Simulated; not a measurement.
```yaml
crystal:
  periodic: [false, false, false]
  atoms:
    - {symbol: B, position_ang: [-1.212061, 1.365909, 1.759722]}
    - {symbol: C, position_ang: [-0.724145, 2.277453, 0.115813]}
    - {symbol: S, position_ang: [1.092908, 0.954421, 0.679757]}
    - {symbol: Si, position_ang: [0.299983, -1.436962, -0.360251]}
    - {symbol: N, position_ang: [1.700798, -2.325017, -1.697756]}
    - {symbol: H, position_ang: [-1.021988, 2.034992, 3.082148]}
    - {symbol: H, position_ang: [-2.027405, 0.105791, 1.664158]}
    - {symbol: H, position_ang: [-1.235944, 1.911025, -1.087617]}
    - {symbol: H, position_ang: [-0.306753, 3.569944, 0.137841]}
    - {symbol: H, position_ang: [-1.270215, -1.042778, -1.255728]}
    - {symbol: H, position_ang: [0.107256, -2.606638, 1.056813]}
    - {symbol: H, position_ang: [1.983613, -1.808320, -2.809819]}
    - {symbol: H, position_ang: [2.639453, -3.043197, -1.266704]}
basis:
  gaussian: {orbitals: aug-cc-pVTZ}
hamiltonian: {xc: {name: HSE06}, dispersion: d3bjatm}
output: {forces: true}
```

```sh
$ dft run in.yaml --threads 4 --pin off --events-out ev --progress --plain --max-ram 10444MiB
```

It prints (some lines left out):

```
Functional definition: HSE06
  name "HSE06"
  cite "Heyd, Scuseria & Ernzerhof, J. Chem. Phys. 118, 8207 (2003) doi:10.1063/1.1564060"
  cite "Krukau, Vydrov, Izmaylov & Scuseria, J. Chem. Phys. 125, 224106 (2006) doi:10.1063/1.2404663"
  cite "Heyd & Scuseria, J. Chem. Phys. 120, 7274 (2004) doi:10.1063/1.1668634"
  cite "Ernzerhof & Perdew, J. Chem. Phys. 109, 3313 (1998) doi:10.1063/1.476928"
  cite "Perdew, Burke & Ernzerhof, Phys. Rev. Lett. 77, 3865 (1996) doi:10.1103/PhysRevLett.77.3865"
  parent pbe
  parameter a = 0.25
  parameter omega = 0.11/bohr
  # The whole range is PBE's own exchange, as in plane waves. The composition of these papers is wPBEh.
  exchange = pbe_x - a*pbe_x_sr(omega) + a*exact_x_sr(omega)
  correlation = pbe_c
1863 factors; their error is unknown
190 factors; integrals over basis functions are off by at most 1.9e-6 eV
mean field evaluation 1: about -22015.8467 eV, gradient 6.8e1 eV
mean field evaluation 2: about -21946.8624 eV, gradient 1.4e2 eV
mean field evaluation 4: about -22025.8106 eV, gradient 1.8e1 eV
mean field evaluation 8: about -22026.9127 eV, gradient 2.9e-1 eV
mean field evaluation 16: about -22026.9721 eV, gradient 4.2e-3 eV
mean field -22026.97211455 eV, -809.4762947918 hartree, gradient 2.0e-5 eV, S^2 0.000000; 0 other end points of the search recorded, 0 dependent functions left out
the calculation of the forces begins
reference -22026.97220864 eV, -809.4762982496 hartree; 28, 28 occupied and 394, 394 virtual orbitals, 1863 factors
Total energy: -22027.24070865 eV, -809.4861654430 hartree
Atom 0 at    -1.212061     1.365909     1.759722 Å, force     0.239509     0.472372    -0.920875 eV/Å
Atom 1 at    -0.724145     2.277453     0.115813 Å, force    -0.017582    -0.285851     0.475994 eV/Å
Atom 2 at     1.092908     0.954421     0.679757 Å, force    -3.360497    -0.677686    -1.241480 eV/Å
Atom 3 at     0.299983    -1.436962    -0.360251 Å, force     0.994325    -0.464642    -0.817514 eV/Å
Atom 4 at     1.700798    -2.325017    -1.697756 Å, force     1.489115     0.187083    -0.439547 eV/Å
Atom 5 at    -1.021988     2.034992     3.082148 Å, force    -0.323065    -1.571459    -3.307288 eV/Å
Atom 6 at    -2.027405     0.105791     1.664158 Å, force     2.033851     2.940193     0.078255 eV/Å
Atom 7 at    -1.235944     1.911025    -1.087617 Å, force     1.931562     1.100297     3.997942 eV/Å
Atom 8 at    -0.306753     3.569944     0.137841 Å, force    -1.149327    -4.453421    -0.105281 eV/Å
Atom 9 at    -1.270215    -1.042778    -1.255728 Å, force     2.666304    -0.721644     1.414316 eV/Å
Atom 10 at     0.107256    -2.606638     1.056813 Å, force     0.354172     1.935197    -2.439201 eV/Å
Atom 11 at     1.983613    -1.808320    -2.809819 Å, force    -1.005505    -1.925436     5.013996 eV/Å
Atom 12 at     2.639453    -3.043197    -1.266704 Å, force    -3.852862     3.464998    -1.709316 eV/Å
Dipole moment:     0.067312    -0.234849    -0.436918 e Å
```

Run time 12 s (4 threads of an Intel Xeon Platinum 8488C on a shared host); peak host memory 2.2 GiB.
